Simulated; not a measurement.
The cobalt ion Co15+, configuration [Ne] 3s2 (the NIST ground configuration). All-electron calculation, scalar-relativistic Kohn-Sham, r2SCAN, spin-polarised, spherical densities, finite nucleus; meta-GGA in the generalised Kohn-Sham scheme; Fermi nuclear charge, rms radius 3.7875 fm. Program: a radial shooting solver on a logarithmic mesh with Libxc functionals.

Radial electron density D(r) = 4 pi r^2 rho(r):

| r (bohr) | D(r) (e/bohr) |
|---|---|
| 0.005056 | 3.601 |
| 0.006326 | 5.216 |
| 0.007914 | 7.428 |
| 0.009901 | 10.35 |
| 0.01239 | 14.05 |
| 0.01537 | 18.27 |
| 0.01923 | 23.05 |
| 0.02406 | 27.64 |
| 0.0301 | 31.16 |
| 0.03766 | 32.68 |
| 0.04712 | 31.64 |
| 0.05895 | 28.57 |
| 0.07316 | 25.41 |
| 0.09153 | 24.44 |
| 0.1145 | 27.31 |
| 0.1433 | 32.50 |
| 0.1792 | 35.44 |
| 0.2242 | 31.91 |
| 0.2783 | 22.70 |
| 0.3482 | 12.39 |
| 0.4356 | 6.489 |
| 0.5449 | 4.903 |
| 0.6817 | 3.932 |
| 0.8529 | 2.088 |
| 1.059 | 0.6446 |
| 1.324 | 0.09420 |
| 1.657 | 0.005831 |
| 2.073 | 0.0001272 |

D(r) has 2 maxima, at r = 0.0386, 0.181 bohr, and minima at 0.0872 bohr, inside which lie 2.14 electrons.

Cost: the run behind this took 0.08 s on one thread (processor not recorded).
